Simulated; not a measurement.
Reactions of `[CH3][AlH][SnH2][SiH3]`.

Gas-phase electronic energies from the program, PBE0-D4/def2-TZVP geometries. CBS: MP2 limit from def2 TZ/QZ plus the TZ coupled-cluster correction, frozen cores. This one scheme is used for every species. Functionals use def2-TZVPP. def2 core potentials past Kr. For Sn, Te outer-core shells are correlated without core-valence functions, which leaves a few kJ/mol of doubt a bond. Each species was taken in one conformer, which may not be the lowest.

```
                                                                             reaction  CCSD(T)/CBS(def2) (eV)
                       `[CH3][AlH][SnH2][SiH3]` + H₂ → `[SiH3][SnH3]` + `[CH3][AlH2]`                    0.38
                                  `[CH3][AlH][SnH2][SiH3]` → `[CH3][AlH][SiH2][SnH3]`                    0.39
            `[CH3][AlH][SnH2][SiH3]` + `SBS` → `[CH3][AlH][BH]S` + `[SiH3][SnH2][SH]`                    0.89
                 `[CH3][AlH][SnH2][SiH3]` + `BS` → `[CH3][AlH][BH]S` + `[SiH3][SnH3]`                    0.79
    `[CH3][AlH][SnH2][SiH3]` + `B[SiH2]C` → `B[SiH2][CH2][AlH][CH3]` + `[SiH3][SnH3]`                    0.41
  `[CH3][AlH][SnH2][SiH3]` + `[SiH3][TeH]` → `[SiH3][SnH2][SiH3]` + `[CH3][AlH][TeH]`                       ?
    `[CH3][AlH][SnH2][SiH3]` + `[OH][AlH2]` → `[AlH2][O][SnH2][SiH3]` + `[CH3][AlH2]`                       ?
              `[CH3][AlH][SnH2][SiH3]` + CH₃NH₂ → `C[NH][SnH2][SiH3]` + `[CH3][AlH2]`                       ?
                             `[CH3][AlH][SnH2][SiH3]` → `[CH3][AlH][SnH3]` + `[SiH2]`                    2.82
`[CH3][AlH][SnH2][SiH3]` + `BO[SiH2]C` → `[BH2][SnH2][SiH3]` + `[CH3][AlH][O][SiH2]C`                    0.33
```

(1) Fill in the missing values. (An estimate is asked.)

Largest T1 diagnostic: 0.015, for `BS`.

## Answers

(1) The calculation gave: `[CH3][AlH][SnH2][SiH3]` + `[SiH3][TeH]` → `[SiH3][SnH2][SiH3]` + `[CH3][AlH][TeH]`: -0.54 eV; `[CH3][AlH][SnH2][SiH3]` + `[OH][AlH2]` → `[AlH2][O][SnH2][SiH3]` + `[CH3][AlH2]`: +0.23 eV; `[CH3][AlH][SnH2][SiH3]` + CH₃NH₂ → `C[NH][SnH2][SiH3]` + `[CH3][AlH2]`: +0.67 eV.

Wall-clock times of runs on species here (2 to 15 atoms): PBE0-D4/def2-TZVPP single point (23 runs), 0.05 to 6.5 s each; PBE0-D4/def2-TZVP relaxation (23 runs), 0.15 s to 1.8 min each; CCSD(T)/def2-TZVPP single point (23 runs), 0.1 s to 20 min each; PBE0-D4/def2-TZVP vibrational analysis (18 runs), 0.15 s to 5.4 min each. They ran on 2 to 4 threads of various AMD EPYC and Arm Neoverse processors (where recorded). Some hosts were shared, so the times are rough. The program was a development build.
